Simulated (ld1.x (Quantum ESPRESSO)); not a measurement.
# Rn (Z = 86): one change to an RRKJ potential, before and after

- Element: Rn (Z = 86)
- Generator: ld1.x (Quantum ESPRESSO) 7.5
- Type: norm-conserving RRKJ (Kleinman–Bylander form)
- Functional: PBE
- Relativity: scalar-relativistic
- Frozen core: [Xe]
- Valence charge: 32
- Reference configuration: 4f14 5d10 6s2 6p6
- Partial waves: 6s (bound): rc 1.55 bohr; 6p (bound): rc 1.60 bohr; 4f (bound): rc 0.85 bohr; 5d (bound): rc 1.25 bohr
- Local potential: the d channel
- Core correction: none
- rho0: 0.01

Change: wave 4f (bound): rc 0.85 bohr becomes 4f (bound): rc 0.60 bohr.

Cutoffs: the cutoffs (Ry, on a coarse ladder) from which the occupation-weighted sum of valence levels, in a spherical-Bessel basis at the reference potential, stays within 10 and 1 mRy of its value at 400 Ry; they do not see the model core or the augmentation charge, which bear on the density cutoff. Errors are all-electron minus pseudo energies relative to the spin-unpolarised reference configuration.

Question: What does the change do?

Answer: Both files keep a bound ghost (p, s); of the 7 tests that both files solve, the error grows in 1 and shrinks in 1 by more than 15 % and 0.3 meV (median size 205.3 → 149.4 meV).

| quantity | base | changed |
| --- | --- | --- |
| cutoffs, loose and tight | over 300 Ry, over 300 Ry | not determined |
| bound ghosts | s, p | s, p |
| error for 4f14 5d10 6s2 6p5, meV [ΔE 11.75 eV] | -21 | -21 |
| error for 4f14 5d10 6s2 6p4, meV [ΔE 32.13 eV] | -76 | -76 |
| error for 4f14 5d10 6s2 6p3, meV [ΔE 61.84 eV] | -150 | -149 |
| error for 4f14 5d10 6s2 6p2, meV [ΔE 101.42 eV] | -205 | -205 |
| error for 4f14 5d10 6s2 6p5.5, meV [ΔE 4.85 eV] | +3657 | -5.9 |
| error for 4f14 5d9 6s2 6p6, meV [ΔE 53.26 eV] | -686 | -682 |
| error for 4f13 5d10 6s2 6p6, meV [ΔE 232.43 eV] | -1977 | -4550 |
| s: phases at 1.76 bohr within 0.05 rad from the reference energy up to (Ry; the scan ends near 5) | to the end of the scan | to the end of the scan |
| p: phases at 1.76 bohr within 0.05 rad from the reference energy up to (Ry; the scan ends near 5) | 0.4 | 0.4 |
| d: phases at 1.76 bohr within 0.05 rad from the reference energy up to (Ry; the scan ends near 5) | 3.8 | 3.8 |
| f: phases at 1.76 bohr within 0.05 rad from the reference energy up to (Ry; the scan ends near 5) | -0.5 | -0.4 |

Base: These tests converged, but a pseudo level misses the all-electron one widely, so the file describes the atom poorly there or has found another state: 4f14 5d10 6s2 6p5.5: 4f by 18.7 eV. A true bound ghost makes a file unfit for plane-wave use even where its test errors are small: the radial tests pick states by their node count and pass the ghost by.

Timing: of two timed runs behind this, the shorter took 2.6 s of wall time and the longer 2.8 s, on one thread (processor not recorded).
